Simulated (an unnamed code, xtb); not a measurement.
Ranking isomers of CH6FNSi

3 gas-phase structures of CH6FNSi, found in a search over its isomers (lower ones may exist). Each was relaxed with GFN2-xTB; where two conformers were screened, the lower at r2SCAN-D4/def2-SVP is listed:

A. `NC[SiH2]F`, a singlet
B. `C[Si@H](N)F`, a singlet
C. `CN[SiH2]F`, a singlet

Problem. Make a reasoned guess at their ranking by r2SCAN-D4/def2-SVP single-point energy.

Solution. Calculated order at r2SCAN-D4/def2-SVP: B (0.0), C (22.5), A (39.1) kcal/mol.

Energies above the lowest of each column, in kcal/mol; the last columns are at PBE0-D3(BJ)/pcseg-1 geometries and were run for some of them only (a dash: not run or not comparable):

```csv
structure,GFN2-xTB,HF/STO-3G,r2SCAN-D4/def2-SVP,PBE0-D3(BJ)/pcseg-1,CCSD(T)/def2-SVP + ΔMP2/def2-TZVPP
B,6.0,0.0,0.0,0.0,0.0
C,0.0,17.1,22.5,19.5,20.6
A,26.9,28.5,39.1,–,–
```

CCSD(T)/def2-SVP + ΔMP2/def2-TZVPP puts B lowest of those it was run on; GFN2-xTB picks C. Flexible structures stand in one conformer each, not always the lowest. Frequencies (PBE0-D3(BJ)/pcseg-1) were run for B, C alone. The ΔMP2 step shifts differences by up to 3.8 kcal/mol, which makes them less sure. ΔMP2 is the change of the MP2 energy from the smaller to the larger basis.

Programs: unnamed code, xtb 6.7.1.

Wall times with 10 atoms in the input: unnamed code (14 runs), 0.1 to 66 s each. They ran on one thread of AMD EPYC 9R45 (Zen 5). The hosts were shared, so the times are rough. The unnamed code was a development build.
